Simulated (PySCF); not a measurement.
Species: In(CNMe)Cl3, C2H3Cl3InN.
Bonds: In1–C2, In1–Cl8, In1–Cl9, In1–Cl10, C2–N3, N3–C4. Hydrogens: H5, H6, H7 on C4.

Method: PySCF 2.14.0, PBE0-D3(BJ)/def2-SVP geometry optimisation, gas phase, def2 core potentials past Kr; density fitting, grid level 1; the optimiser is geomeTRIC in internal coordinates, started from a GFN2-xTB structure with every atom displaced at random (about 0.03 Å).

Step 0: E = -46326.8935 eV
```
atom  x, y, z in Å  |  force x, y, z in eV/Å
In1     0.0796   -0.0669   -2.6252   -0.697   1.565   0.704
C2     -0.0316   -0.0100   -0.1786   -0.040  -0.086  -4.016
N3     -0.0750   -0.0084    0.9531    1.189   0.093   3.645
C4      0.0851   -0.0019    2.3576   -4.996  -0.990  -0.476
H5     -1.0529   -0.0440    2.6943    2.222   0.092   0.022
H6      0.4775    0.9020    2.7237    0.991   1.439   0.441
H7      0.5403   -0.9026    2.7220    0.692  -0.608   0.149
Cl8     2.3538    0.0348   -2.8852    0.783   0.003  -0.127
Cl9    -1.1321    2.0015   -2.8626    0.340  -0.602  -0.070
Cl10   -1.1199   -1.9814   -2.8948   -0.484  -0.906  -0.273
```

Step 1: E = -46327.3223 eV
```
atom  x, y, z in Å  |  force x, y, z in eV/Å
In1     0.0640   -0.0432   -2.5995   -0.096   0.119   0.292
C2     -0.0331   -0.0099   -0.1946   -0.057  -0.091  -0.149
N3     -0.0773   -0.0110    0.9634    0.105   0.026   0.143
C4      0.0046   -0.0075    2.3750   -0.413  -0.030  -0.095
H5     -0.9972   -0.0395    2.8321   -0.037   0.017  -0.232
H6      0.4911    0.9208    2.6991    0.206  -0.092   0.068
H7      0.5406   -0.9082    2.6984    0.226   0.095   0.069
Cl8     2.3881    0.0630   -2.8923   -0.006  -0.057  -0.006
Cl9    -1.1025    1.9708   -2.9034   -0.030  -0.029  -0.082
Cl10   -1.1537   -2.0121   -2.9736    0.102   0.041  -0.007
```

Problem. Estimate the geometry and energy of step 2. (The exact step hangs on the optimiser's Hessian estimate; all steps are aligned on step 1, rigid shifts and turns removed.)

Solution. E = -46327.3478 eV, largest force 0.271 eV/Å
```
atom  x, y, z in Å  |  force x, y, z in eV/Å
In1     0.0571   -0.0253   -2.5698   -0.029   0.082   0.134
C2     -0.0160   -0.0040   -0.2021   -0.063  -0.054   0.172
N3     -0.0540   -0.0085    0.9570    0.153   0.017  -0.223
C4     -0.0015   -0.0122    2.3654    0.010   0.008  -0.046
H5     -1.0163   -0.0418    2.7752   -0.156   0.003   0.013
H6      0.5004    0.9040    2.7104    0.021  -0.088   0.005
H7      0.5456   -0.9046    2.7021    0.038   0.070   0.013
Cl8     2.3821    0.0465   -2.8791   -0.003  -0.031  -0.009
Cl9    -1.1256    1.9695   -2.9148   -0.016  -0.001  -0.046
Cl10   -1.1471   -2.0005   -2.9399    0.045  -0.006  -0.014
```

The energy changes by -0.0254 eV. The first-order estimate −F·Δx gives -0.0396 eV and the mean of the old and new forces, exact on a quadratic surface, -0.0267 eV. The step makes an angle of 56° with the force vector and moves no atom by more than 0.060 Å.

What follows is the cost of the whole optimisation. Hardware: an AMD EPYC 9R14 with one thread, shared host with 192 logical CPUs at a one-minute load of 57. Cost: 93 s of wall time, 0.55 GiB resident at most.
